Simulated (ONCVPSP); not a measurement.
## PBE ONCV dataset for uranium (U), fully relativistic all-electron reference.

ONCVPSP 4.0.1 input, shortened (lines: element, Z, core and valence counts, functional; n l f; lmax; l rc ep ncon nbas qcut; lloc lpopt rc5 dvloc0; l nproj debl; icmod fcfact rcfact), PBE, fully relativistic:

```
  U 92.00   13    5        4      upf
    1    0    2.00
    2    0    2.00
    2    1    6.00
    3    0    2.00
    3    1    6.00
    3    2   10.00
    4    0    2.00
    4    1    6.00
    4    2   10.00
    4    3   14.00
    5    0    2.00
    5    1    6.00
    5    2   10.00
    5    3    3.00
    6    0    2.00
    6    1    6.00
    6    2    1.00
    7    0    1.50
    3
    0    1.95    0.00    5    8    6.30
    1    3.10    0.00    5    9    4.30
    2    2.80    0.00    4    9    3.90
    3    1.65    0.00    4    9    8.40
    4    5    1.35    3.00
    0    2    3.90
    1    3    2.50
    2    2    2.00
    3    2    3.80
    0    0.00    0.00
```

Open shells are filled in proportion to 2j + 1.

All-electron outer shells of the reference configuration (PBE, scalar-relativistic, ld1.x):

| shell | level (eV) | outermost node (bohr) | outermost maximum (bohr) |
| --- | --- | --- | --- |
| 5d | -101.87 | 0.43 | 0.80 |
| 6s | -50.76 | 0.78 | 1.35 |
| 6p | -26.14 | 0.89 | 1.61 |
| 7s | -6.68 | 1.75 | 3.42 |
| 5f | -6.23 | 0.44 | 1.05 |
| 6d | -4.99 | 1.07 | 2.38 |
| 7p | -3.15 | 2.20 | 4.67 |

**Question.** Does the generator finish with these settings?

**Answer.** No. ONCVPSP 4.0.1 stopped with "ERROR pspot: first pseudo wave function has node, program will stop": the optimised pseudo-wave of the first projector has a node, so the radial equation cannot be inverted for a potential. It happened in the s channel.

The ONCVPSP run behind this lasted 0.27 s of wall time on one thread (processor not recorded).
